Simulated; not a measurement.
Results of a calculation; reference values are marked as such.
The silver ion Ag+, 46 electrons, occupied as [Kr] 4d10. Code: a radial shooting solver on a logarithmic mesh with Libxc functionals. Model: scalar-relativistic Kohn-Sham, PBE, spin-unpolarised, spherical densities, finite nucleus; Fermi nuclear charge, rms radius 4.5454 fm.

Radial electron density D(r) = 4 pi r^2 rho(r):

r (bohr)  D(r) (e/bohr)
0.001069          1.403
0.001437          2.363
0.001932          3.933
0.002597          6.442
0.003492          10.32
0.004733          16.26
0.006363          24.33
0.008555          34.54
0.0115            45.77
0.01546           55.43
0.02079           60.10
0.02795           57.96
0.03758           52.66
0.05053           53.28
0.06848           65.14
0.09207           75.88
0.1238            68.73
0.1664            52.91
0.2238            54.34
0.3008            60.84
0.4045            42.73
0.5438            20.00
0.7311            17.54
0.9908            18.06
1.332             11.02
1.791             4.493
2.408             1.389
3.237            0.3071
4.353           0.03981
5.852          0.002290

D(r) has 4 maxima, at r = 0.0218, 0.0966, 0.289, 0.879 bohr, and minima at 0.0431, 0.188, 0.648 bohr, inside which lie 2.00, 11.13, 29.04 electrons.

The run behind this took 0.1 s of wall time on one thread (processor not recorded).
